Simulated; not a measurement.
CH$_{6}$BNSi, SMILES `CN1B[SiH2]1`. Total charge 0; spin multiplicity 1.

Cartesian coordinates in Å:
```
C -1.075 0.763 0.611
N 0.008 -0.064 0.152
B 0.861 -1.025 0.639
Si 1.035 -0.508 -1.206
H -1.981 0.559 0.034
H -0.829 1.821 0.484
H -1.280 0.574 1.667
H 1.030 -1.565 1.685
H 0.324 -1.140 -2.349
H 1.907 0.585 -1.715
```

(1) List the harmonic frequencies (cm⁻¹, unscaled) at PBE0-D4/def2-TZVP. (An estimate is asked.)

(2) Is this a minimum?

(3) Give the ideal-gas thermochemistry at 298.15 K and 1 bar (rigid rotor, harmonic oscillator; point group Cs, symmetry number 1).

Results:

(1) The calculation gave: 134, 253, 271, 522, 580, 617, 649, 749, 779, 926, 968, 1011, 1133, 1183, 1429, 1483, 1483, 1515, 2206, 2213, 2690, 3038, 3107, 3122.

(2) Yes, all 24 modes are real.

(3) Zero-point energy 191.8 kJ/mol; H(298) − E = 208.6 kJ/mol; entropy 303.6 J/(mol·K), of which translation 162.0, rotation 103.8, vibration 37.8; G(298) − E = 118.1 kJ/mol.

Wall-clock times of runs on this molecule (10 atoms): PBE0-D4/def2-TZVP relaxation, 20 s; PBE0-D4/def2-TZVP vibrational analysis, 1.9 min. They ran on 2 threads of Arm Neoverse V2. The hosts were shared, and the program was a development build.
